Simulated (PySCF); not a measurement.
## Ionisation energy of Cf(2+) by level of theory

Cf(2+) [Rn] 5f10 [5f5/2^6 5f7/2^4, M_J = 8] → Cf(3+) [Rn] 5f9 [5f5/2^6 5f7/2^3, M_J = 15/2], as a difference of total energies. Computed with PySCF 2.14 in dyall-v2z (26s23p17d12f2g, 282 functions), with the two-component X2C-1e Hamiltonian. Correlated levels: [Kr] 4d10 4f14 frozen; the 180 highest virtual spinors dropped. "Screened" scales the spin-orbit matrix elements by Boettger's factors to mimic the two-electron term; Breit and QED terms are absent.

| method | ionisation energy (eV) |
| --- | --- |
| GHF (spin-free) | 20.474 |
| GMP2 (spin-free) | 23.740 |
| GHF (screened spin-orbit) | 20.199 |
| GMP2 (screened spin-orbit) | 23.437 |

Task: How much does correlation contribute at GMP2 (screened spin-orbit)?

Result: 23.437 − (20.199) = 3.238 eV, measured against GHF (screened spin-orbit).

The spin-free rows relax to the high-spin LS determinant and lack the spin-orbit shift.

The labels give the starting determinants; with spin-orbit coupling the two ends relaxed to ⟨J²⟩ = 72.01, ⟨L²⟩ = 45.37, ⟨S²⟩ = 5.84 and ⟨J²⟩ = 63.80, ⟨L²⟩ = 33.46, ⟨S²⟩ = 8.20.

For comparison: 22.4 ± 0.4 eV (semi-empirical (NIST evaluation); NIST Atomic Spectra Database, ionization energies).
